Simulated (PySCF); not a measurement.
## HAt at RHF-MP2

Computed with RHF-MP2; H def2-SVP, At def2-SVP with ECP60; scalar-relativistic core potentials (PySCF 2.14).

| Quantity | Value |
| --- | --- |
| state | ¹Σ⁺ (singlet), closed shell |
| bond length | 1.693 Å |
| harmonic wavenumber | 2214 cm⁻¹ |
| force constant | 2.90 mdyn/Å |
| rotational constant Be | 5.862 cm⁻¹ |
| anharmonicity ωexe | 31.7 cm⁻¹ |
| vibration–rotation constant αe | 0.135 cm⁻¹ |
| well depth De to H + At | 2.75 eV |
| dissociation energy D0 | 2.62 eV |

Correlated steps freeze 4 core orbitals. Correlated levels converge slowly with the basis: in double zeta they bind strong bonds too weakly, by up to about 1 eV, and carry superposition errors of some tenths. These are scalar-relativistic numbers at best; spin–orbit coupling would shift them, the dissociation energy most. Where the molecule has an RHF reference, its open-shell atoms are computed with UHF.
